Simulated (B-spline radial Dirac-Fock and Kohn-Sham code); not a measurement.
Magnetic form factor of the 4f shell of Ra³⁴⁺

System: Ra³⁴⁺ in the configuration 1s2 2s2 2p6 3s2 3p6 3d10 4s2 4p6 4d10 4f8.

The run's input, task.json:

```json
{"items": [{
  "Z": 88,
  "q": 34,
  "cfg": [[1, 0, 2], [2, 0, 2], [2, 1, 6], [3, 0, 2], [3, 1, 6], [3, 2, 10], [4, 0, 2], [4, 1, 6], [4, 2, 10], [4, 3, 8]],
  "A": 226,
  "rrms": 5.7211,
  "do": ["scatter"],
  "s": [0.0, 0.05, 0.1, 0.15, 0.2, 0.25, 0.3, 0.35, 0.4, 0.45, 0.5, 0.6, 0.7, 0.8, 0.9, 1.0, 1.1, 1.2, 1.4, 1.6, 1.8, 2.0, 2.5, 3.0, 3.5, 4.0, 5.0, 6.0],
  "pz": [0, 0.1, 0.13, 0.18, 0.24, 0.32, 0.43, 0.58, 0.78, 1.0, 1.4, 1.9, 2.5, 3.4, 4.5, 6.0, 8.1, 11.0, 15.0, 19.0, 26.0],
  "hv_scatter": [1000, 5000, 20000, 50000, 100000, 200000, 500000, 1000000]
}]}
```

Run with: `python xray_run.py task.json out`

Calculated with a radial finite-basis atomic code, using Dirac-Fock orbitals of the configuration average with a finite nucleus. ⟨j_K⟩ is the integral of the 4f radial density with the spherical Bessel function j_K(4πsr), s = sin θ/λ.

Hund's rules give S = 3, L = 3, J = 6 for 4f8, so g = 1.500, and the dipole approximation is F = ⟨j0⟩ + C₂⟨j2⟩ with C₂ = (2 − g)/g = 0.333.

| s (Å⁻¹) | ⟨j0⟩ | ⟨j2⟩ | ⟨j4⟩ | ⟨j6⟩ | F (dipole) |
| --- | --- | --- | --- | --- | --- |
| 0 | 1.0000 | 0.0000 | 0.0000 | 0.0000 | 1.0000 |
| 0.05 | 0.9975 | 0.0010 | 0.0000 | 0.0000 | 0.9978 |
| 0.1 | 0.9900 | 0.0040 | 0.0000 | 0.0000 | 0.9914 |
| 0.15 | 0.9777 | 0.0089 | 0.0000 | 0.0000 | 0.9807 |
| 0.2 | 0.9608 | 0.0156 | 0.0001 | 0.0000 | 0.9659 |
| 0.25 | 0.9394 | 0.0239 | 0.0002 | 0.0000 | 0.9473 |
| 0.3 | 0.9138 | 0.0338 | 0.0005 | 0.0000 | 0.9251 |
| 0.35 | 0.8845 | 0.0450 | 0.0009 | 0.0000 | 0.8995 |
| 0.4 | 0.8518 | 0.0573 | 0.0014 | 0.0000 | 0.8709 |
| 0.45 | 0.8162 | 0.0704 | 0.0022 | 0.0000 | 0.8397 |
| 0.5 | 0.7781 | 0.0842 | 0.0033 | 0.0001 | 0.8061 |
| 0.6 | 0.6962 | 0.1125 | 0.0064 | 0.0002 | 0.7337 |
| 0.7 | 0.6100 | 0.1404 | 0.0109 | 0.0005 | 0.6568 |
| 0.8 | 0.5229 | 0.1661 | 0.0169 | 0.0011 | 0.5783 |
| 0.9 | 0.4381 | 0.1883 | 0.0244 | 0.0020 | 0.5008 |
| 1 | 0.3580 | 0.2060 | 0.0332 | 0.0033 | 0.4266 |
| 1.1 | 0.2846 | 0.2186 | 0.0430 | 0.0052 | 0.3574 |
| 1.2 | 0.2190 | 0.2260 | 0.0534 | 0.0077 | 0.2944 |
| 1.4 | 0.1135 | 0.2263 | 0.0743 | 0.0144 | 0.1889 |
| 1.6 | 0.0409 | 0.2108 | 0.0926 | 0.0233 | 0.1112 |

Radial moments of the shell: ⟨r²⟩ = 0.1357, ⟨r⁴⟩ = 0.03010, ⟨r⁶⟩ = 0.009952 in powers of bohr.
